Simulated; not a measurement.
Th4+, configuration [Hg] 6p4 7s2 (not the ground configuration). All-electron calculation, Dirac Kohn-Sham, PBEsol, spin-unpolarised, spherical densities, finite nucleus; open shells are shared between the two j in proportion to 2j + 1; Fermi nuclear charge, rms radius 5.7848 fm. Program: a radial shooting solver on a logarithmic mesh with Libxc functionals. Some entries of the table are withheld. Estimate them.

orbital,occ.,eigenvalue (eV),<r> (bohr)
1s1/2,2,-109673.0,(1)
2s1/2,2,-20353.11,0.05849
2p1/2,2,-19633.23,0.04747
2p3/2,4,-16202.42,0.05742
3s1/2,2,-5132.707,0.1522
3p1/2,2,-4801.307,0.1431
3p3/2,4,-4015.625,0.1610
3d3/2,4,-3479.069,0.1390
3d5/2,6,-3317.745,0.1444
4s1/2,2,-1322.209,0.3317
4p1/2,2,-1173.187,0.3303
4p3/2,4,-970.5714,0.3664
4d3/2,4,(2),0.3643
4d5/2,6,(3),0.3753
4f5/2,6,-376.7194,0.3675
4f7/2,8,-367.1565,0.3730
5s1/2,2,-324.5532,(4)
5p1/2,2,-267.6007,0.7279
5p3/2,4,-220.9450,0.8065
5d3/2,4,-137.0978,0.9092
5d5/2,6,-130.1822,0.9367
6s1/2,2,-85.7514,1.492
6p1/2,1.33333,-68.3156,1.636
6p3/2,2.66667,-59.1534,1.811
6d3/2,0,(5),2.292
6d5/2,0,(6),2.352
7s1/2,2,-32.7942,3.023
7p1/2,0,-27.3017,3.351
7p3/2,0,-24.8732,3.618

Answer. 
(1) 1s1/2 <r> (bohr): 0.01411
(2) 4d3/2 eigenvalue (eV): -729.9409
(3) 4d5/2 eigenvalue (eV): -692.4441
(4) 5s1/2 <r> (bohr): 0.6978
(5) 6d3/2 eigenvalue (eV): -36.9073
(6) 6d5/2 eigenvalue (eV): -35.8331

Timing: the calculation behind this needed 0.25 s of wall time on one thread (processor not recorded).
